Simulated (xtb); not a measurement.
F6Nb (SMILES [F][Nb-]([F])([F])([F])([F])[F]), charge -1, singlet, geometry from GFN2-xTB (such geometries of metal compounds can be far from the true shape).

The xtb input:
```
$ xtb mol.xyz --gfn 0 --chrg -1 --alpb cs2 --json

# file mol.xyz
7

Nb     0.00000000     0.00000000    -0.00000000
F      1.11527446    -0.47737769    -1.40718583
F     -1.11527446     0.47737769     1.40718583
F     -1.17152260     0.79987238    -1.19984896
F     -0.91410953    -1.60754884    -0.17913416
F      0.91410953     1.60754884     0.17913416
F      1.17152260    -0.79987238     1.19984896
```

What is the computed partial charges in atom order (GFN0-xTB with ALPB(cs2) run with xtb)?

Nb1 0.58, F2 -0.26, F3 -0.26, F4 -0.26, F5 -0.26, F6 -0.26, F7 -0.26

What HOMO-LUMO gap does GFN0-xTB with ALPB(cs2) give?

4.49 eV

Predict the total energy from GFN0-xTB with ALPB(cs2).

-729.1074 eV
